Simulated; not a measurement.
Stepwise reaction of `N#[C][Ge]([Cl])([Cl])[Cl]` with hydrogen fluoride, as a gas-phase model of exchange steps in deposition or etching. ΔE in kJ/mol; ΔG adds harmonic PBE0-D4 terms to CCSD(T)/CBS, at 1 bar.

Gas-phase electronic energies from the program, PBE0-D4/def2-TZVP geometries. CCSD(T)/CBS is the MP2 limit (def2-TZVPP, def2-QZVPP) plus CCSD(T) − MP2 in def2-TZVPP, frozen cores. This one scheme is used for every species. DFT in def2-TZVPP. B3LYP here is the variant with VWN-RPA as its local correlation; programs differ in this. For Ge outer-core shells are correlated without core-valence functions, which leaves a few kJ/mol of doubt a bond. Scalar relativity is left out up to krypton.

```csv
step,reaction,PBE-D4,B3LYP-D4,ωB97M-V,CCSD(T)/CBS,ΔG(500 K)
2,`N#[C][Ge]([F])([Cl])[Cl]` + H–F → `N#[C][Ge]([F])([F])[Cl]` + HCl,13.5,9.5,8.6,12.9,6.9
3,`N#[C][Ge]([F])([F])[Cl]` + H–F → `N#[C][Ge]([F])([F])[F]` + HCl,14.7,10.4,9.6,13.2,11.9
```

Q: Give the row of step 1, `N#[C][Ge]([Cl])([Cl])[Cl]` + H–F → `N#[C][Ge]([F])([Cl])[Cl]` + HCl. (An estimate is asked.)

A: the program gave:
```json
{"step": "1", "reaction": "`N#[C][Ge]([Cl])([Cl])[Cl]` + H–F → `N#[C][Ge]([F])([Cl])[Cl]` + HCl", "PBE-D4": "13.0", "B3LYP-D4": "9.5", "ωB97M-V": "8.4", "CCSD(T)/CBS": "13.6", "ΔG(500 K)": "2.8"}
```

Q: By hand: ΔE of the 3 steps together at CCSD(T)/CBS.

A: (13.6) + (12.9) + (13.2) = 39.7 kJ/mol, or 13.2 kJ/mol a step.

In ΔE the steps differ by no more than 0.7 kJ/mol. All are uphill at CCSD(T)/CBS. ΔG lies between 2.8 and 11.9 kJ/mol a step. PBE-D4 differs from CCSD(T)/CBS by -0.6 to 1.5 kJ/mol a step. Isolated molecules leave out the surface, adducts and barriers. Largest T1 diagnostic: 0.013.

Wall times of runs on species here (2 to 6 atoms): CCSD(T)/def2-QZVPP single point (2 runs), 0.75 to 0.95 s each on 2 threads; B3LYP-D4/def2-TZVPP single point (6 runs), 0.25 to 5.5 s each on 2 to 4 threads; PBE0-D4/def2-TZVP relaxation (6 runs), 0.65 to 29 s each on 2 to 4 threads; PBE0-D4/def2-TZVP vibrational analysis (6 runs), 1.2 s to 2.1 min each on 2 to 4 threads. They ran on Arm Neoverse V2 or Intel Xeon 6975P-C (where recorded). Some hosts were shared, so the times are rough. The program was a development build.
